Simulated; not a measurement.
Cost and result up the ladder for Fe(CO)5 (FeC5O5) (11 atoms). Charge 0, multiplicity 1. Geometry: r2SCAN-D4/def2-SVP.

```xyz
11

Fe    0.0000   -0.0001    0.0000
C    -0.0919    0.0104   -1.7941
O    -0.1508    0.0170   -2.9395
C     0.0914   -0.0113    1.7942
O     0.1496   -0.0186    2.9396
C    -1.1311    1.3874    0.0663
O    -1.8571    2.2783    0.1087
C     1.7657    0.2887   -0.0883
O     2.8993    0.4743   -0.1449
C    -0.6341   -1.6753    0.0220
O    -1.0412   -2.7507    0.0359
```

The program on 4 threads of Intel Xeon 6975P-C on a shared host. Times are rough, and most runs start from the orbitals of an earlier one. PBE0-D4/def2-TZVPD serves as the yardstick here, not as an exact answer. Differences are given only for rows in sets of like size (and for xTB, whose basis is part of the method), since another set adds its own error. Binding counts from free atoms at the same level (Fe quintet, C triplet, O triplet; other spins of the atoms weren't run), without zero-point energy or a counterpoise term.

The 6-31G sets use Cartesian d functions. B3LYP takes the VWN-RPA correlation. HSE06 is defined as in plane-wave codes, on full-range PBE exchange. Correlated methods freeze 15 core orbitals; core or outer-core shells of Fe are correlated, in sets that lack core-valence functions.

Run but left out: HF/STO-3G, HF/6-31G (restricted singlet, unstable in another Hartree–Fock run and untested here); MP2/def2-TZVP, CCSD(T)/def2-SVP (restricted singlet, unstable towards broken spin symmetry).

Correlated methods converge slowly with the basis.

```csv
level,functions,binding energy per atom (eV),difference from PBE0-D4/def2-TZVPD (eV),remarks
RPA@PBE/def2-TZVP,355,5.23,-0.43,test for broken spin undecided
PBE0-D4/def2-SVP,171,5.74,–,–
PBE-D4/def2-SVP,171,6.33,–,–
PBE-D4/def2-TZVP,355,6.19,0.54,–
PBE-D4/def2-TZVPD,433,6.19,0.53,–
B3LYP-D4/6-31G,119,5.15,–,–
r2SCAN-D4/def2-TZVP,355,5.83,0.17,–
HSE06-D4/def2-TZVP,355,5.67,0.01,–
PBE0-D4/def2-TZVPD,433,5.66,0.00,–
B3LYP-D4/def2-TZVP (with forces),355,5.62,-0.04,–
PBE0-D4/def2-TZVP (with forces),355,5.66,0.00,–
r2SCAN-D4/def2-TZVPD,433,5.83,0.17,–
LDA (SPW92)/def2-TZVP,355,7.07,1.42,–
B97M-V/def2-TZVP,355,5.68,0.02,–
```

Q: Estimate how long each takes.

A: PBE-D4/def2-SVP 1.2 s; PBE0-D4/def2-SVP 1.9 s; LDA (SPW92)/def2-TZVP 2.1 s; B3LYP-D4/6-31G 2.7 s; PBE-D4/def2-TZVP 2.9 s; r2SCAN-D4/def2-TZVP 4.7 s; PBE-D4/def2-TZVPD 5.5 s; HSE06-D4/def2-TZVP 7 s; r2SCAN-D4/def2-TZVPD 7.5 s; B97M-V/def2-TZVP 9 s; B3LYP-D4/def2-TZVP (with forces) 9.5 s; PBE0-D4/def2-TZVPD 10 s; RPA@PBE/def2-TZVP 11 s; PBE0-D4/def2-TZVP (with forces) 12 s. On shared hardware such times vary by a factor of up to 3.
